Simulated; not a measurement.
The numbers below are computed, except where a source is named.
Nd V, 56 electrons, occupied as [Kr] 4d10 4f2 5p6 6s2 (not the ground configuration).

Code: a radial shooting solver on a logarithmic mesh with Libxc functionals. Model: scalar-relativistic Kohn-Sham, r2SCAN, spin-unpolarised, spherical densities, finite nucleus; meta-GGA in the generalised Kohn-Sham scheme; Fermi nuclear charge, rms radius 4.9123 fm.

Energy parts (eV):
| part | energy |
|---|---|
| total | -261703.95 |
| kinetic | 278535.96 |
| electron-nucleus | -632001.67 |
| Hartree | 97747.89 |
| exchange-correlation | -5986.13 |

Orbitals (lengths in bohr, moments of r in powers of bohr):
orbital  occ.  eigenvalue (eV)      <r^4>
1s          2        -43534.32  1.529e-06
2s          2        -7118.284  0.0002490
2p          6        -6367.063  0.0001836
3s          2        -1606.276   0.009871
3p          6        -1368.062    0.01034
3d         10        -1037.716   0.008490
4s          2        -376.0378     0.2455
4p          6        -297.0946     0.3179
4d         10        -184.2491     0.5002
5s          0         -94.5960      6.213
5p          6         -72.6454      9.869
4f          2         -62.8491      1.782
5d          0         -43.2321      26.64
6s          2         -34.6370      113.0
6p          0         -27.9194      171.3
5f          0         -18.9994      159.6

The highest occupied level is 6s at -34.637 eV. The configuration is held as typed, so some empty levels lie below it. Summed over all electrons, <r^2> = 46.33 bohr^2, which gives a Langevin (diamagnetic) susceptibility term of -36.7 x 10^-6 cm^3/mol. The density falls to 0.001 e/bohr^3 at r = 4.27 bohr. The electron density at the nucleus is 4.719e+05 e/bohr^3 (large components only).

Cost: the run behind this needed 0.14 s of wall time on one thread (processor not recorded).
